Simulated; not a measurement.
The protactinium ion Pa2+ inside a hard spherical wall (all orbitals vanish at R), configuration held at [Rn] 5f2 6d1 and not refilled when levels cross. Method: scalar-relativistic Kohn-Sham, PBE, spin-polarised, spherical densities, finite nucleus; open shells are filled with parallel spins first (spin-orbit coupling, left out, can overturn this in heavy ions); Fermi nuclear charge, rms radius 5.6995 fm; computed with a radial shooting solver on a logarithmic mesh with Libxc functionals. Eigenvalues in eV for spin up, with the zero of energy where the potential of the charges vanishes at infinity; a dash marks a level that is unbound or too diffuse for the functional's potential to be trusted. A positive occupied level is held by the wall or, in an anion where self-interaction has pushed it up, behind a barrier. The pressure on the wall is -dE/dV.

R (bohr)  E (hartree)  kinetic (hartree)    e(6s)    e(6p)    e(5f)  e(7s, empty)    e(6d)  e(7p, empty)  pressure (GPa)
free      -27189.9464          31794.462  -59.022  -35.773  -15.629       -14.965  -14.480       -10.244               0
20        -27189.9464          31794.462  -59.022  -35.773  -15.629       -14.965  -14.480       -10.244        < 0.0001
15        -27189.9464          31794.462  -59.022  -35.773  -15.629       -14.965  -14.480       -10.244        < 0.0001
12        -27189.9464          31794.462  -59.022  -35.773  -15.629       -14.964  -14.480       -10.241        < 0.0001
8         -27189.9459          31794.467  -58.996  -35.750  -15.604       -14.902  -14.451        -9.911          0.0259
7         -27189.9443          31794.481  -58.931  -35.692  -15.539       -14.714  -14.367        -9.294           0.153
6         -27189.9369          31794.533  -58.734  -35.517  -15.336       -14.044  -14.073        -7.651           0.922
3.5       -27189.3139          31798.224  -53.589  -30.159   -9.303         7.619   -4.111        25.577             241
2.5       -27184.5213          31820.984  -35.019   -6.197   11.181        83.635   33.609        119.67            4700
2         -27171.4949          31874.181    2.962   43.897   44.197        213.47   103.09        268.82           28100

Run times: 10 timed runs behind this needed 0.29 to 0.35 s of wall time each (median 0.33 s), on one thread (processor not recorded).
